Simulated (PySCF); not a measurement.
Members of one series of related molecules.

All values: PBE0/pcSseg-1 (PySCF) at GFN2-xTB geometries, gas phase, one conformer each.

(1) Rank by the lowest Hirshfeld charge on any atom, highest value first.
A. `[Si@H]1(O)[Si@@H]([SiH3])C[S@@](C1=C)=O`
B. `C=C1[C@@H](O)[C@H]([SiH3])C[S@]1=O`
C. `C=C1[Si@@H](O)[C@@H]([SiH3])C[S@]1=O`
D. `C=C1[Si@@H](O)CC[S@]1=O`
E. `C=C1[Si@@H](O)[C@@H]([SiH3])SC[S@]1=O`

(2) Rank by the highest Hirshfeld charge on any atom, lowest value first.
A. `C=C1[Si@@H](O)[C@@H]([SiH3])SC[S@]1=O`
B. `S1C(=C)[S@](C[C@H]([SiH3])[Si@@H]1O)=O`
C. `C=C1[C@@H](O)[C@H]([SiH3])C[S@]1=O`
D. `C=C1[Si@@H](O)CC[S@]1=O`

(3) Rank by dipole moment, highest first.
A. `[CH2:1]=[C:2]1[Si@@H:3]([OH:4])[C@@H:5]([SiH3:6])[S:7][CH2:8][S@:9]1=[O:10]` with C2–Si3–O4–H 12°, C1–C2–Si3–O4 143°, C2–Si3–C5–Si6 -139°, Si3–C5–S7–C8 -49°, C5–S7–C8–S9 77°
B. `[CH2:1]=[C:2]1[Si@@H:3]([OH:4])[C@@H:5]([SiH3:6])[CH2:7][S@:8]1=[O:9]` with C2–Si3–O4–H 68°, C1–C2–Si3–O4 58°, C2–Si3–C5–Si6 -87°, Si3–C5–C7–S8 -58°, C5–C7–S8–O9 -48°
C. `[CH2:1]=[C:2]1[S:3][Si@@H:4]([OH:5])[C@@H:6]([SiH3:7])[CH2:8][S@@:9]1=[O:10]` with S3–Si4–O5–H -67°, C1–C2–S3–Si4 169°, C2–S3–Si4–O5 -145°, S3–Si4–C6–Si7 -87°, Si4–C6–C8–S9 29°
D. `[CH2:1]=[C:2]1[C@@H:3]([OH:4])[C@H:5]([SiH3:6])[CH2:7][S@:8]1=[O:9]` with C2–C3–O4–H 59°, C1–C2–C3–O4 30°, C2–C3–C5–Si6 169°, C3–C5–C7–S8 -49°, C5–C7–S8–O9 -72°
E. `[CH2:1]=[C:2]1[Si@@H:3]([OH:4])[C:5]([SiH3:6])=[CH:7][S@:8]1=[O:9]` with C2–Si3–O4–H 55°, C1–C2–Si3–O4 25°, C2–Si3–C5–Si6 -162°, C5–C7–S8–O9 -134°, C1–C2–S8–C7 -144°

Answers

(1) C (-0.296 e), E (-0.318 e), A (-0.334 e), D (-0.347 e), B (-0.373 e).

(2) C (+0.321 e), B (+0.366 e), A (+0.402 e), D (+0.412 e).

(3) B (3.64 D), A (3.37 D), E (2.75 D), C (2.39 D), D (2.21 D).

All values together:

```tsv
SMILES	change	formula	μ (D)	HOMO (eV)	LUMO (eV)	lowest IAO charge (e)	highest IAO charge (e)	lowest Hirshfeld charge (e)	highest Hirshfeld charge (e)
C=C1[Si@@H](O)[C@@H]([SiH3])C[S@]1=O	parent	C4H10O2SSi2	3.64	-7.04	-1.44	-0.867 (O)	+1.122 (Si)	-0.296 (O)	+0.405 (Si)
C=C1[Si@@H](O)[C@@H]([SiH3])SC[S@]1=O	S inserted into a C-C bond	C4H10O2S2Si2	3.37	-6.57	-1.27	-0.871 (O)	+1.139 (Si)	-0.318 (O)	+0.402 (Si)
C=C1[Si@@H](O)[C@H](C)C[S@]1=O	Si replaced by C	C5H10O2SSi	3.62	-6.87	-1.06	-0.912 (O)	+1.117 (Si)	-0.347 (O)	+0.407 (Si)
C=C1[C@@H](O)[C@H]([SiH3])C[S@]1=O	Si replaced by C	C5H10O2SSi	2.21	-6.72	-0.93	-0.904 (O)	+1.075 (S)	-0.373 (O)	+0.321 (S)
C=C1[Si@@H](O)CC[S@]1=O	terminal Si group replaced by H	C4H8O2SSi	3.68	-6.92	-1.07	-0.911 (O)	+1.126 (Si)	-0.347 (O)	+0.412 (Si)
C=C1[Si@@H](O)[Si@@H]([SiH3])C[S@@]1=O	C replaced by Si	C3H10O2SSi3	3.53	-6.83	-1.11	-0.897 (O)	+1.105 (S)	-0.334 (O)	+0.328 (S)
C=C1[Si@@H](O)C([SiH3])=C[S@]1=O	C-C bond made double	C4H8O2SSi2	2.75	-6.71	-1.50	-0.895 (O)	+1.128 (Si)	-0.364 (O)	+0.400 (Si)
C=C1S[Si@@H](O)[C@@H]([SiH3])C[S@@]1=O	S inserted into a C-Si bond	C4H10O2S2Si2	2.39	-6.67	-0.95	-0.812 (O)	+1.050 (Si)	-0.295 (O)	+0.366 (S)
```

Conformers: `[CH2:1]=[C:2]1[Si@@H:3]([OH:4])[C@@H:5]([SiH3:6])[CH2:7][S@:8]1=[O:9]` with C2–Si3–O4–H 68°, C1–C2–Si3–O4 58°, C2–Si3–C5–Si6 -87°, Si3–C5–C7–S8 -58°, C5–C7–S8–O9 -48°; `[CH2:1]=[C:2]1[Si@@H:3]([OH:4])[C@@H:5]([SiH3:6])[S:7][CH2:8][S@:9]1=[O:10]` with C2–Si3–O4–H 12°, C1–C2–Si3–O4 143°, C2–Si3–C5–Si6 -139°, Si3–C5–S7–C8 -49°, C5–S7–C8–S9 77°; `[CH2:1]=[C:2]1[Si@@H:3]([OH:4])[C@H:5]([CH3:6])[CH2:7][S@:8]1=[O:9]` with C2–Si3–O4–H 49°, C1–C2–Si3–O4 99°, C2–Si3–C5–C6 121°, Si3–C5–C7–S8 -33°, C5–C7–S8–O9 -48°; `[CH2:1]=[C:2]1[C@@H:3]([OH:4])[C@H:5]([SiH3:6])[CH2:7][S@:8]1=[O:9]` with C2–C3–O4–H 59°, C1–C2–C3–O4 30°, C2–C3–C5–Si6 169°, C3–C5–C7–S8 -49°, C5–C7–S8–O9 -72°; `[CH2:1]=[C:2]1[Si@@H:3]([OH:4])[CH2:5][CH2:6][S@:7]1=[O:8]` with C2–Si3–O4–H 49°, C1–C2–Si3–O4 100°, C2–Si3–C5–C6 -3°, Si3–C5–C6–S7 -33°, C5–C6–S7–O8 -48°; `[CH2:1]=[C:2]1[Si@@H:3]([OH:4])[Si@@H:5]([SiH3:6])[CH2:7][S@@:8]1=[O:9]` with C2–Si3–O4–H -68°, C1–C2–Si3–O4 29°, C2–Si3–Si5–Si6 -106°, Si3–Si5–C7–S8 31°, Si5–C7–S8–O9 41°; `[CH2:1]=[C:2]1[Si@@H:3]([OH:4])[C:5]([SiH3:6])=[CH:7][S@:8]1=[O:9]` with C2–Si3–O4–H 55°, C1–C2–Si3–O4 25°, C2–Si3–C5–Si6 -162°, C5–C7–S8–O9 -134°, C1–C2–S8–C7 -144°; `[CH2:1]=[C:2]1[S:3][Si@@H:4]([OH:5])[C@@H:6]([SiH3:7])[CH2:8][S@@:9]1=[O:10]` with S3–Si4–O5–H -67°, C1–C2–S3–Si4 169°, C2–S3–Si4–O5 -145°, S3–Si4–C6–Si7 -87°, Si4–C6–C8–S9 29°.

Q: Give the shifts from the parent, `C=C1[Si@@H](O)[C@@H]([SiH3])C[S@]1=O`.

A: 
```tsv
SMILES	change in μ (D)	change in HOMO (eV)	change in LUMO (eV)
C=C1[Si@@H](O)[C@@H]([SiH3])SC[S@]1=O	-0.27	+0.47	+0.17
C=C1[Si@@H](O)[C@H](C)C[S@]1=O	-0.02	+0.17	+0.38
C=C1[C@@H](O)[C@H]([SiH3])C[S@]1=O	-1.43	+0.32	+0.51
C=C1[Si@@H](O)CC[S@]1=O	+0.04	+0.12	+0.37
C=C1[Si@@H](O)[Si@@H]([SiH3])C[S@@]1=O	-0.11	+0.21	+0.33
C=C1[Si@@H](O)C([SiH3])=C[S@]1=O	-0.89	+0.33	-0.06
C=C1S[Si@@H](O)[C@@H]([SiH3])C[S@@]1=O	-1.25	+0.37	+0.49
```

Cost: 8 timed runs behind this (PBE0/pcSseg-1 NMR shielding; inputs of 16 to 20 atoms) needed 50 s to 2 min of wall time each (median 84 s), on one thread of various Arm Neoverse and Intel Xeon processors. The hosts were shared with other jobs, which can slow a run.
